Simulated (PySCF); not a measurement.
NICS in rings of unrelated molecules.

NICS is the negative of the GIAO shielding at a point without a nucleus: at the ring centre (0) and 1 Å above and below it (1); zz is the component along the ring normal. Level: GIAO PBE0/pcSseg-1 (PySCF, non-relativistic, gas phase) on the GFN2-xTB geometries, one conformer each. Atom numbers follow the mapped SMILES.

Problem. Order these rings by mean NICS(1)zz, lowest (most negative) first (ppm).
A. ring C4–C5–C6–C7–C8–C9 in `[F:1][CH:2]([F:3])[c:4]1[cH:5][cH:6][cH:7][c:8]2[c:9]1[CH2:10][O:11][CH2:12]2`
B. ring C4–C5–C6–S7–C8–C9 in `[CH2:1]=[C:2]([F:3])[c:4]1[cH:5][cH:6][s+:7][cH:8][cH:9]1` (charge +1)
C. ring C4–C6–C7–C12 in `[O:1]=[C:2]([F:3])[C@:4]1([F:5])[CH2:6][C@@H:7]([C:8]([F:9])([F:10])[F:11])[CH2:12]1`
D. ring C3–C7–O8–Si9–O10 in `[CH3:1][CH2:2][C@@:3]1([CH2:4][C:5]#[N:6])[CH2:7][O:8][SiH2:9][O:10]1`
E. ring C2–C3–C4–C5 in `[F:1][CH:2]1[CH2:3][CH2:4][CH2:5]1`

Solution. A (-27.6), B (-21.4), D (-5.1), C (-0.2), E (2.5).

| SMILES | ring | NICS(0) | NICS(1) | NICS(1)zz | HOMA | rms pucker (Å) | ring atoms with four or more neighbours |
| --- | --- | --- | --- | --- | --- | --- | --- |
| FC(F)c1cccc2c1COC2 | 6-membered carbocycle; formal bonds all aromatic | -8.6 | -11.2 | -27.6 | 0.99 | 0.00 | 0 |
| C=C(F)c1cc[s+]cc1 | 6-membered ring with S; formal bonds all aromatic | -6.6 | -9.5 | -21.4 | 0.91 | 0.00 | 0 |
| CC[C@@]1(CC#N)CO[SiH2]O1 | 5-membered ring with 2 O and Si; formal bonds all single | -7.6 | -2.6 | -5.1 | – | 0.10 | 3 |
| O=C(F)[C@]1(F)C[C@@H](C(F)(F)F)C1 | 4-membered carbocycle; formal bonds all single | -1.8 | -1.4 | -0.2 | – | 0.07 | 4 |
| FC1CCC1 | 4-membered carbocycle; formal bonds all single | -0.6 | -1.1 | 2.5 | – | 0.08 | 4 |

NICS(0) gives another order. The isotropic NICS(1) gives the same order. HOMA uses Krygowski's 1993 parameters; it is left out where a ring has a four-coordinate atom, a triple bond, no multiple bond or a kind of bond without parameters. NICS(1) and NICS(1)zz are means over the two faces.

Cost: 5 timed runs behind this (PBE0/pcSseg-1 NMR shielding; inputs of 12 to 21 atoms) took 7.1 s to 2.2 min of wall time each (median 52 s), on one thread of Arm Neoverse V1 or Intel Xeon at 2.5 GHz (where recorded). Some hosts were shared with other jobs, which can slow a run.
